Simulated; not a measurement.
Start from `[CH3][SnH2][AlH][F]` and change one atom or group to get `[CH3][SnH2][AlH2]`.

PBE0-D4/def2-TZVP geometries, multiplicity 1. Each molecule was computed in one conformer, which needn't be the lowest.

Elements past krypton have def2 core potentials.

| property | `[CH3][SnH2][AlH][F]` |
| --- | --- |
| HOMO energy (PBE/def2-TZVPP) / eV | -6.34 |
| HOMO energy (ωB97M-V/def2-TZVPP) / eV | -9.36 |
| LUMO energy (PBE/def2-TZVPP) / eV | -2.52 |
| HOMO–LUMO gap (ωB97M-V/def2-TZVPP) / eV | 9.19 |
| LUMO energy (B3LYP/def2-TZVPP) / eV | -1.99 |
| LUMO energy (PBE0/def2-TZVPP) / eV | -1.80 |

(1) What does the change do to each property? (An estimate is asked.)

Results:

(1) Computed: 
```json
{"property": "HOMO energy (PBE/def2-TZVPP) / eV", "`[CH3][SnH2][AlH2]`": "-6.15", "shift": "0.19"}
{"property": "HOMO energy (ωB97M-V/def2-TZVPP) / eV", "`[CH3][SnH2][AlH2]`": "-9.11", "shift": "0.25"}
{"property": "LUMO energy (PBE/def2-TZVPP) / eV", "`[CH3][SnH2][AlH2]`": "-2.87", "shift": "-0.35"}
{"property": "HOMO–LUMO gap (ωB97M-V/def2-TZVPP) / eV", "`[CH3][SnH2][AlH2]`": "8.59", "shift": "-0.60"}
{"property": "LUMO energy (B3LYP/def2-TZVPP) / eV", "`[CH3][SnH2][AlH2]`": "-2.32", "shift": "-0.33"}
{"property": "LUMO energy (PBE0/def2-TZVPP) / eV", "`[CH3][SnH2][AlH2]`": "-2.13", "shift": "-0.33"}
```

With PBE0 the HOMO rises by 0.24 eV and the LUMO falls by 0.33 eV, so the gap narrows by about 0.57 eV. PBE moves the HOMO by 0.19 eV and ωB97M-V by 0.25 eV.

B3LYP here is the variant with VWN-RPA as its local correlation; programs differ in this.

Wall times of runs on species here (10 atoms): PBE0-D4/def2-TZVPP single point (2 runs), 1.9 to 4.5 s each; B97M-V/def2-TZVPP single point (2 runs), 4.5 to 15 s each; wB97M-V/def2-TZVPP single point (2 runs), 6.5 to 19 s each; PBE0-D4/def2-TZVP relaxation (2 runs), 15 s to 2.5 min each; PBE0-D4/def2-TZVP vibrational analysis (2 runs), 82 s to 2.8 min each. They ran on 2 to 4 threads of Arm Neoverse V1 or Intel Xeon Platinum 8488C. The hosts were shared, so the times are rough. The program was a development build.
